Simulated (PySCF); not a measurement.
## Electron correlation in Al⁺ (aluminium, charge +1)

[Ne] 3s1 3p1, high-spin 3P determinant (an excited configuration). Calculation: PySCF 2.14, in aug-cc-pVTZ-DK (6s5p3d2f, 50 functions); the spin-free X2C one-electron Hamiltonian (Gaussian nucleus). Frozen: [Ne]; 2 electrons correlated.

With two correlated electrons CCSD is exact within the correlated space (frozen core and kept virtual orbitals).

```json
{"level": "CCSD", "correlation energy (mhartree)": "-4.47"}
```

Diagnostics: T1 = 0.0040, D1 = 0.0071, largest double amplitude 0.036.

Cost of the coupled-cluster step: about 0.6 core-seconds, for 2 correlated electrons.
